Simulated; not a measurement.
Species: the astatine ion At18+. Configuration: [Kr] 4d10 4f14 5s2 5p5.

Method: scalar-relativistic Kohn-Sham, SCAN, spin-polarised, spherical densities, finite nucleus; open shells are filled with parallel spins first (spin-orbit coupling, left out, can overturn this in heavy ions); meta-GGA in the generalised Kohn-Sham scheme; Fermi nuclear charge, rms radius 5.5391 fm; computed with a radial shooting solver on a logarithmic mesh with Libxc functionals.

Energy parts (hartree):
total: -22751.2468
kinetic: 25991.4080
electron-nucleus: -56026.3256
Hartree: 7681.4870
exchange-correlation: -397.8162

Orbitals (lengths in bohr, moments of r in powers of bohr; r(90%) holds 90 % of the orbital's charge):
\begin{tabular}{lrrr}
orbital & occ. & eigenvalue (hartree) & r(90%) \\ \hline
1s up & 1 & -3541.447 & 0.0281 \\
1s down & 1 & -3541.439 & 0.0281 \\
2s up & 1 & -655.1975 & 0.100 \\
2s down & 1 & -655.1920 & 0.100 \\
2p up & 3 & -559.4589 & 0.0960 \\
2p down & 3 & -559.4507 & 0.0960 \\
3s up & 1 & -171.1597 & 0.243 \\
3s down & 1 & -171.1533 & 0.243 \\
3p up & 3 & -143.8534 & 0.252 \\
3p down & 3 & -143.8457 & 0.252 \\
3d up & 5 & -117.2147 & 0.237 \\
3d down & 5 & -117.2059 & 0.237 \\
4s up & 1 & -51.25523 & 0.517 \\
4s down & 1 & -51.24574 & 0.517 \\
4p up & 3 & -42.23918 & 0.558 \\
4p down & 3 & -42.23176 & 0.558 \\
4d up & 5 & -32.15892 & 0.597 \\
4d down & 5 & -32.14911 & 0.597 \\
4f up & 7 & -21.16833 & 0.636 \\
4f down & 7 & -21.15501 & 0.636 \\
5s up & 1 & -20.05293 & 1.05 \\
5s down & 1 & -19.94557 & 1.04 \\
5p up & 3 & -17.13810 & 1.14 \\
5p down & 2 & -17.03182 & 1.14 \\
\end{tabular}

The highest occupied level is 5p down at -463.46 eV. Summed over all electrons, <r^2> = 11.41 bohr^2, which gives a Langevin (diamagnetic) susceptibility term of -9.04 x 10^-6 cm^3/mol. The electron density at the nucleus is 3.806e+06 e/bohr^3 (large components only). The density falls to 0.001 e/bohr^3 at r = 1.79 bohr. The spin density at the nucleus is -25.49 e/bohr^3 (1s -2.93, 2s 1.22, 3s 6.20, 4s 13.16, 5s -43.14). Spin moment in Bohr magnetons: 1. For comparison, the ionisation energy in NIST's Atomic Spectra Database is 481 eV (theoretical). In exact Kohn-Sham theory the highest level is minus the ionisation energy, but local and semilocal functionals leave it too shallow, through self-interaction and a potential that decays too fast; potentials with the right tail come closer.

Timing: the calculation behind this took 0.27 s of wall time on one thread (processor not recorded).
